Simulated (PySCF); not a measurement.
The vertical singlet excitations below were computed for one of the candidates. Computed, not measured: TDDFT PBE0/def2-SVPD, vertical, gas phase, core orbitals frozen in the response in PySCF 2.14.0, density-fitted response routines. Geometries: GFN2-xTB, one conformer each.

```tsv
state	E (eV)	f
S1	8.17	0.0041
S2	8.27	0.0029
S3	8.46	0.015
S4	8.72	0.027
S5	8.78	0.0027
S6	8.80	0.024
```

Orbital energies (eV): HOMO-3 -9.44, HOMO-2 -8.76, HOMO-1 -8.59, HOMO -8.48, LUMO 0.76, LUMO+1 1.27, LUMO+2 1.37.

Question: Which candidate is it?
A. `C1C(C1)P(C)C`
B. `C/C=C/P(C)C`
C. `C=Cn1ccnn1`
D. `CC[C@@H](C)C(C)C`
E. `C#CC(OC)=O`

Answer: D. Its S1, at 8.17 eV, is the highest among the candidates; the nearest of the others has S1 at 6.34 eV. S1 is HOMO→LUMO (98%). Löwdin shares by element: HOMO carbon 61% or more (atoms not listed hold the other 39%); LUMO carbon 36% or more (atoms not listed hold the other 64%). At the same level the other candidates give, for their lowest levels:
- `CP(C)C1CC1`: 6.34 eV (f 0.070); 6.44 eV (f 0.074); 6.64 eV (f 0.073); 6.99 eV (f 0.098); 7.33 eV (f 0.037); T1 5.32 eV; HOMO -6.52, LUMO 0.84 eV
- `C/C=C/P(C)C`: 5.40 eV (f 0.210); 6.00 eV (f 0.080); 6.19 eV (f 0.028); 6.43 eV (f 0.028); 6.74 eV (f 0.020); T1 3.94 eV; HOMO -6.15, LUMO 0.11 eV
- `C=Cn1ccnn1`: 4.92 eV (f 0.004); 5.45 eV (f 0.189); 6.10 eV (f 0.220); 6.82 eV (f 0.000); 6.89 eV (f 0.024); T1 3.67 eV; HOMO -7.39, LUMO -1.25 eV
- `C#CC(=O)OC`: 4.94 eV (f 0.000); 5.82 eV (f 0.000); 6.17 eV (f 0.087); 6.89 eV (f 0.092); 7.14 eV (f 0.000); T1 4.47 eV; HOMO -8.41, LUMO -1.45 eV

Conformer computed: `[CH3:1][CH2:2][C@@H:3]([CH3:4])[CH:5]([CH3:6])[CH3:7]`: C1–C2–C3–C4 71°, C2–C3–C5–C6 74°.
Triplets come from the Tamm–Dancoff approximation.

Without π bonds the low states are Rydberg-like; a valence basis with one diffuse set may place them up to an eV too high.

Cost: 5 timed runs behind this (TDDFT PBE0/def2-SVPD; inputs of 10 to 23 atoms) took 14 to 57 s of wall time each (median 33 s), on one thread of various Arm Neoverse and Intel Xeon processors (where recorded). Some hosts were shared with other jobs, which can slow a run.
